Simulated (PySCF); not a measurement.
**Vertical excitation energies**

Species: (MeGaSe)3 ring, C3H9Ga3Se3.
Structure used (PBE0-D3(BJ)/def2-SVP), in Å, numbered top down from 1:
```xyz
18
C3H9Ga3Se3 angstrom
Ga     0.740   -1.165   -1.704
C      1.388   -2.237   -3.216
Se    -1.420   -1.696   -1.010
Ga    -1.984   -0.416    0.853
C     -3.767   -0.779    1.591
Se    -0.768    1.239    1.955
Ga     1.265    1.589    0.876
C      2.369    3.018    1.647
Se     2.210    0.471   -0.936
H      2.475   -2.137   -3.344
H      0.892   -1.889   -4.136
H      1.129   -3.296   -3.072
H     -3.873   -0.356    2.600
H     -3.954   -1.862    1.624
H     -4.527   -0.323    0.936
H      3.033    2.586    2.413
H      2.995    3.490    0.876
H      1.739    3.781    2.126
```

Method: PySCF 2.14.0, density-fitted response routines, TDDFT CAM-B3LYP/def2-SVPD, vertical, gas phase, core orbitals frozen in the response. Relativistic effects, spin–orbit coupling among them, are left out although an element past zinc is present.

Q: List the vertical singlet excitations with oscillator strengths and describe the spectrum.

A: 

```
state  E (eV)  E (hartree)       f  |μ| (D)              main configurations (H = HOMO, L = LUMO)
   S1    4.93       0.1811  0.0001     0.07                      H-1/H→L (≥48%), H-1/H→L+1 (≥46%)
   S2    5.22       0.1919   0.020     1.01  H-1/H→L (≥13%), H-3/H-2→L+1 (≥13%), H-3/H-2→L (≥13%)
   S3    5.26       0.1933   0.018     0.95    H-1/H→L (≥15%), H-1/H→L+2 (≥14%), H-1/H→L+1 (≥11%)
   S4    5.28       0.1939   0.024     1.11    H-1/H→L (≥20%), H-1/H→L+1 (≥19%), H-1/H→L+4 (≥10%)
   S5    5.29       0.1944  0.0061     0.55                    H-1/H→L+2 (≥45%), H-1/H→L+3 (≥24%)
   S6    5.31       0.1950   0.026     1.14                      H-1/H→L+2 (≥36%), H-1/H→L (≥11%)
   S7    5.40       0.1986  0.0053     0.51   H-3/H-2→L (≥19%), H-1/H→L+4 (≥10%), H-1/H→L+3 (≥8%)
   S8    5.41       0.1987  0.0070     0.59  H-1/H→L+4 (≥18%), H-1/H→L+3 (≥14%), H-3/H-2→L (≥11%)
   S9    5.47       0.2010  0.0013     0.25                  H-3/H-2→L+1 (≥54%), H-3/H-2→L (≥19%)
  S10    5.47       0.2012  0.0001     0.06                  H-3/H-2→L+1 (≥50%), H-3/H-2→L (≥24%)
  S11    5.64       0.2071  0.0035     0.40                      H-1/H→L+1 (≥36%), H-1/H→L (≥33%)
  S12    5.70       0.2095   0.016     0.87     H-1/H→L+3 (≥22%), H-1/H→L+2 (≥18%), H-4→L+3 (13%)
  S13    5.71       0.2098   0.095     2.09     H-1/H→L+3 (≥21%), H-1/H→L+4 (≥19%), H-4→L+2 (19%)
  S14    5.73       0.2107  0.0005     0.15  H-1/H→L+2 (≥22%), H-1/H→L+4 (≥16%), H-1/H→L+3 (≥15%)
```

Triplets, Tamm–Dancoff:

| state | E (eV) | λ (nm) | main configurations (H = HOMO, L = LUMO) |
| --- | --- | --- | --- |
| T1 | 4.67 | 265.4 | H-1/H→L (≥52%), H-1/H→L+1 (≥40%) |
| T2 | 4.77 | 259.7 | H-1/H→L (≥40%), H-1/H→L+1 (≥39%), H-4→L (10%) |
| T3 | 4.79 | 259.0 | H-1/H→L+1 (≥47%), H-1/H→L (≥32%), H-4→L+1 (10%) |
| T4 | 4.96 | 250.1 | H-1/H→L+2 (≥48%), H-1/H→L+4 (≥16%), H-1/H→L+3 (≥16%) |

The lowest singlet lies at 4.93 eV (252 nm, ultraviolet) and is dark (f under 0.0005); its leading configuration is HOMO-1/HOMO→LUMO (≥48%). The strongest level in the table is S13 at 5.71 eV (217 nm, f = 0.095). S7/S8, S9/S10 and S12/S13 lie within about 0.01 eV of each other in each set. Löwdin shares by element: HOMO (one of a set within 0.03 eV) selenium 73% or more, gallium 16% or more; LUMO gallium 44% or more, selenium 25% or more (atoms not listed hold the other 31%). The oscillator strengths of these states sum to 0.224; summed over the whole spectrum of an exact calculation they would give the number of electrons, 222 (Thomas–Reiche–Kuhn). Of the 14 states listed, 6 reach f = 0.01 and 2 stay under 0.0005. The listed states span 0.81 eV, and the widest gap between neighbours is 0.29 eV (S1 to S2). Orbitals of the list HOMO-3 to LUMO+2 that lie within 0.01 eV of each other are written together with a slash and their weights summed (≥ marks a lower bound); for degenerate orbitals outside that list single weights are arbitrary. The window holds the lowest 15 singlets. The highest level found (5.80 eV, f 0.0025 so far) is left out, since the window may have cut off a degenerate partner.

One conformer stands for the species.

Cost: the TDDFT CAM-B3LYP/def2-SVPD run behind this (18 atoms in its input) took 2.5 min of wall time on 2 threads of AMD EPYC 9R45, with a peak memory of 3.7 GiB. The host was shared with other jobs.
